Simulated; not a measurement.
System: C2H9OSi2, net charge -1, singlet state. It need not be the lowest isomer of its formula. Whether it binds its extra electron was not tested at this geometry. 
Coordinates optimised at B3LYP-D3(BJ)/def2-TZVP:
```xyz
14

Si    -1.1143    -0.2822    -0.6283
C     -1.2390     1.6682    -0.5543
C     -1.4073    -0.5736     1.2870
O      0.6619    -0.4022    -0.6418
Si     1.9411    -0.2263     0.3036
H     -2.2786     1.9684    -0.3706
H     -0.9359     2.1190    -1.5055
H     -0.6172     2.1029     0.2409
H     -1.2076    -1.6125     1.5707
H     -0.7887     0.0767     1.9235
H     -2.4577    -0.3698     1.5305
H      3.1995    -0.2684    -0.5056
H      2.0905    -1.3050     1.3300
H      2.0047     1.0576     1.0700
```
Charge -1, spin multiplicity 1.

Basis-set convergence of Hartree-Fock and CCSD(T) correlation energies (hartree) with the program. Correlated levels leave the core frozen unless marked. No spin-orbit coupling. No relativistic terms. This anion needs diffuse functions, which these sets lack.

```json
[
 {"basis": "cc-pV(D+d)Z", "functions": "133", "E(HF)": "-733.77431", "E(corr, CCSD(T))": "-0.77935"},
 {"basis": "cc-pV(T+d)Z", "functions": "294", "E(HF)": "-733.86170", "E(corr, CCSD(T))": "-0.95500"},
 {"basis": "cc-pV(Q+d)Z", "functions": "563", "E(HF)": "___", "E(corr, CCSD(T))": "___"}
]
```

**Question.** What belongs in the gaps?

**Answer.** 
- cc-pV(Q+d)Z, E(HF): -733.88299
- cc-pV(Q+d)Z, E(corr, CCSD(T)): -1.00996
